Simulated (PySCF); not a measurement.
# Polarisability and C₆ of At⁺ (astatine, charge +1)

[Xe] 4f14 5d10 6s2 6p4, high-spin 3P determinant. Calculation: PySCF 2.14, in aug-cc-pVQZ-PP with one added diffuse shell each of s, p, d, f, g type with ECP60MDF (8s8p6d4f3g, 117 functions); scalar relativity through the core potential. Coupled (time-dependent) response in atomic units; α is the mean over directions.

```json
{"method": "UHF", "mean α (bohr³)": "23.64", "α xx, yy, zz": "22.80, 25.34, 22.80", "C₆ (like pair)": "233.8", "S(−4)": "96.86"}
{"method": "PBE", "mean α (bohr³)": "24.63", "α xx, yy, zz": "23.56, 26.77, 23.56", "C₆ (like pair)": "244.6", "S(−4)": "111.9"}
```

S(−4) is the Cauchy moment in α(ω) = α(0) + S(−4) ω² + …

Spin-orbit coupling is absent.

α(iu) at PBE:

```json
{"u (hartree)": "0", "α(iu) (bohr³)": "24.63"}
{"u (hartree)": "0.0500", "α(iu) (bohr³)": "24.35"}
{"u (hartree)": "0.100", "α(iu) (bohr³)": "23.57"}
{"u (hartree)": "0.200", "α(iu) (bohr³)": "20.99"}
{"u (hartree)": "0.300", "α(iu) (bohr³)": "17.92"}
{"u (hartree)": "0.500", "α(iu) (bohr³)": "12.66"}
{"u (hartree)": "0.750", "α(iu) (bohr³)": "8.492"}
{"u (hartree)": "1.00", "α(iu) (bohr³)": "6.093"}
{"u (hartree)": "1.50", "α(iu) (bohr³)": "3.674"}
{"u (hartree)": "2.00", "α(iu) (bohr³)": "2.522"}
{"u (hartree)": "3.00", "α(iu) (bohr³)": "1.438"}
{"u (hartree)": "5.00", "α(iu) (bohr³)": "0.6522"}
```

A single London oscillator, α(iu) = α/(1 + u²/ω²), gives C₆ = (3/4) ω α². Matching the computed C₆ needs ω = 4 × 244.6 / (3 × 24.63²) = 0.538 hartree.

For an ion, C₆ is the dispersion term alone; charge-induced terms of lower order in 1/R come first.

The components differ because the open shell of this determinant is not spherical; for a pure term their mean is the scalar polarisability.

Energies and moments cover only the electrons outside the core potential. Spin-orbit coupling is strong in this species (close to jj coupling), so the high-spin LS determinant is a model state, not a physical level.
